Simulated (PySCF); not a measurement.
An unknown is described by computed data only.

Formula: C6H6F; charge +1.

| Quantity | Value |
| --- | --- |
| 13C NMR | chemical shifts (computed TMS as zero) by class: 203.4 (1 C), 196.0 (2 C), 134.5 (2 C), 49.3 (1 C) ppm [GIAO PBE0/pcSseg-1] |
| Triplet | lowest triplet excitation (Tamm–Dancoff): 2.81 eV [TDA PBE0/def2-SVPD] |
| NMR, other nuclei | isotropic shieldings of nuclei other than C and H, by class: 157 (1 F) ppm [GIAO PBE0/pcSseg-1] |
| Rotational structure | rotational constants A, B, C: 5.393, 2.525, 1.737 GHz [GFN2-xTB] |
| Polarisability | 63.1 au [PBE0/def2-SVPD] |
| 1H NMR | chemical shifts (computed TMS as zero) by class: 9.76 (2 H), 8.33 (2 H), 5.24 (2 H) ppm [GIAO PBE0/pcSseg-1] |

Gas-phase values; electronic properties from PySCF, density fitting. Levels stand in brackets. Isolated species at its GFN2-xTB geometry, gas phase. NMR classes are plain means over equivalent atoms (diastereotopic ones count apart unless rotation or inversion swaps them), as if these changed places fast.

Q: Give a SMILES that accounts for the data.

A: Numbering: `[F:1][C:2]1=[CH:3][CH+:4][CH2:5][CH:6]=[CH:7]1`. 6 carbons fall into 4 classes; from least to most shielded: carbon bonded to 2 C and F [C2] (203.4 ppm), carbon bonded to 2 C and H [C4/C6] (196.0 ppm, 2 C), carbon bonded to 2 C and H [C3/C7] (134.5 ppm, 2 C), allylic carbon [C5] (49.3 ppm). Hydrogen classes from least to most shielded: 2 H on 2 like atoms (carbon bonded to 2 C and H), C4/C6 (9.76 ppm), 2 H on 2 like atoms (carbon bonded to 2 C and H), C3/C7 (8.33 ppm), 2 H on an allylic carbon, C5 (5.24 ppm). The other shieldings belong to: 157 ppm, vinyl fluorine [F1]. The optimised geometry has point group C2v and is an asymmetric top. Structure: `FC1=C[CH+]CC=C1`. Computed isomers that give other values at the same levels: `C=C(C)c1[cH+]c1F` (13C chemical shifts (computed TMS as zero) by class: 182.9 (1 C), 180.0 (1 C), 167.6 (1 C), 148.5 (1 C), 133.3 (1 C), 21.3 (1 C) ppm); `C=C(F)C[c+]1cc1` (13C chemical shifts (computed TMS as zero) by class: 194.1 (1 C), 179.4 (2 C), 156.9 (1 C), 114.5 (1 C), 38.0 (1 C) ppm); `F[C@@H]1C=CC=C[CH+]1` (13C chemical shifts (computed TMS as zero) by class: 200.2 (2 C), 181.5 (1 C), 144.2 (2 C), 109.3 (1 C) ppm). The assignments are read from this structure; whether some other isomer fits the data as well wasn't checked.

Wall time of the runs with 13 atoms in the input: PBE0/pcSseg-1 NMR shielding (4 runs), 12 to 28 s each; TDDFT PBE0/def2-SVPD, 23 s. They ran on one thread of various Arm Neoverse and Intel Xeon processors. The times give a sense of scale, and aren't a controlled comparison. The hosts were shared with other jobs, which can slow a run.
